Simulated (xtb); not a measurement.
Input for xtb:
```
$ xtb mol.xyz --gfn 1 --chrg -1 --uhf 0 --json

# file mol.xyz
2

Se    -0.00000000    -0.00000000    -0.03928507
H      0.00000000     0.00000000     1.33569224
```

**Question.** What Mulliken charges in atom order does GFN1-xTB run with xtb give?

**Answer.** Se1 -0.97, H2 -0.03

**Question.** What total energy does GFN1-xTB give?

**Answer.** -4.0052 Eh

**Question.** Give the HOMO-LUMO gap at the level GFN1-xTB.

**Answer.** 6.54 eV
